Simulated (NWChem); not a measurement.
Molecule: BPH6; SMILES of its parts B.P

```xyz
8

B      0.0000     0.0000    -1.3739
H      0.8380     0.8380    -1.6643
H      0.3067    -1.1448    -1.6643
H     -1.1448     0.3067    -1.6643
P      0.0000     0.0000     0.5478
H      1.2071    -0.3235     1.2153
H     -0.8837    -0.8837     1.2153
H     -0.3235     1.2071     1.2153
```
Atoms are numbered in this order, from 1.

All runs: NWChem. Coordinates come from a PBE0/def2-SVP optimisation. Total energies compare along this basis series because the functional is fixed.

```tsv
level	basis functions	energy (Ha)	highest occupied level (eV)	orbital gap (eV)	dipole (D)	relative time
PBE/cc-pVDZ	62	-369.5548	-7.07	6.86	4.05	1
PBE/aug-cc-pVDZ	104	-369.5595	-7.22	6.16	3.90	3
PBE/cc-pVTZ	148	-369.5865	-7.26	6.78	3.90	6
```

The last column is a rough cost ratio, cheapest run = 1.
